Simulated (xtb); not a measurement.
C₂H₃N₃ (SMILES c1nc[nH]n1), singlet, at a GFN2-xTB geometry.

Input for xtb:
```
$ xtb mol.xyz --gfn 0 --json

# file mol.xyz
8

C      1.11923740    -0.03272439    -0.00697492
N      0.42204774     1.12248960     0.01417623
C     -0.82487582     0.72748791     0.01555713
N     -0.87641108    -0.61852814    -0.00407798
N      0.36888823    -1.10715438    -0.01853564
H      2.18839575    -0.06992044    -0.01372567
H     -1.68578985     1.36316596     0.02996358
H     -1.67044963    -1.23947616    -0.00866946
```

Task: What does this run give for the partial charges in atom order, total energy, HOMO-LUMO gap?

Result: 
- partial charges in atom order: C1 0.74, N2 -0.75, C3 0.61, N4 -0.52, N5 -0.45, H6 0.01, H7 0.03, H8 0.34
- total energy: -14.7157 Eh
- HOMO-LUMO gap: 4.78 eV
